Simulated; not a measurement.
The thorium ion Th86+, configuration [He] 2s2. All-electron calculation, non-relativistic Kohn-Sham, PBE, spin-polarised, spherical densities, point nucleus; relativity is left out, which matters for an element this heavy. Program: a radial shooting solver on a logarithmic mesh with Libxc functionals. Some entries of the table are withheld. Estimate them.

orbital,occ.,eigenvalue (eV),<r> (bohr)
1s,2,(1),0.01676
2s,2,-26089.74,(2)
2p,0,(3),(4)
3s,0,-11454.78,0.1536

Answer. 
(1) 1s eigenvalue (eV): -107123.3
(2) 2s <r> (bohr): 0.06779
(3) 2p eigenvalue (eV): -25887.19
(4) 2p <r> (bohr): 0.05681

Time and hardware: the run behind this took 0.05 s on one thread (processor not recorded).
